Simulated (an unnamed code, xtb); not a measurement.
One start, two levels: C2H10Si2 (intended: SMILES C[SiH2]C[SiH3]), all coordinates scaled by 0.85.

```xyz
14

C      0.6827    -0.9854     1.1648
Si    -0.4821    -0.9373     0.0869
C     -0.1377     0.1133    -1.0544
Si    -0.1419     1.5873    -0.4632
H      0.7488    -0.1509     1.5981
H      1.4989    -1.1835     0.7362
H      0.4917    -1.6538     1.8018
H     -1.5572    -0.6230     0.6416
H     -0.6019    -2.0693    -0.4285
H     -0.7863     0.0528    -1.7359
H      0.7123    -0.0799    -1.4142
H      0.7521     1.6985     0.4029
H     -1.2561     1.8295     0.0491
H      0.0769     2.4016    -1.3854
```
Charge 0, spin multiplicity 1.

With GFN2-xTB (xtb) the first stationary point (minimum) lies 304.5 kcal/mol below the start; the intended bonds are there; point group C1.

What does PBE0/def2-TZVP, restricted (unnamed code) give from the same start?

The same connectivity: the first stationary point (minimum) lies 236.1 kcal/mol below the start; the intended bonds are there; point group C1.
Bonds (Å): C1–Si2 1.871, C1–H5 1.092, C1–H6 1.093, C1–H7 1.093, Si2–C3 1.877, Si2–H8 1.491, Si2–H9 1.491, C3–Si4 1.871, C3–H10 1.096, C3–H11 1.096, Si4–H12 1.489, Si4–H13 1.488, Si4–H14 1.489; angles (°): Si2–C1–H5 111.4, Si2–C1–H6 110.9, Si2–C1–H7 110.5, H5–C1–H6 108.0, H5–C1–H7 108.0, H6–C1–H7 107.9, C1–Si2–C3 112.1, C1–Si2–H8 109.8, C1–Si2–H9 109.3, C3–Si2–H8 108.9, C3–Si2–H9 109.2, H8–Si2–H9 107.4, Si2–C3–Si4 115.9, Si2–C3–H10 108.2 (the first ones only).  Bonds are judged by distance (1.2 times the sum of covalent radii, 1.32 for bridging hydrogen, 1.5 where pieces are held stiffly; atoms across a flat four-ring of two O, N, S or halogen bridges, and doubly bridged s-block atoms, are not joined).
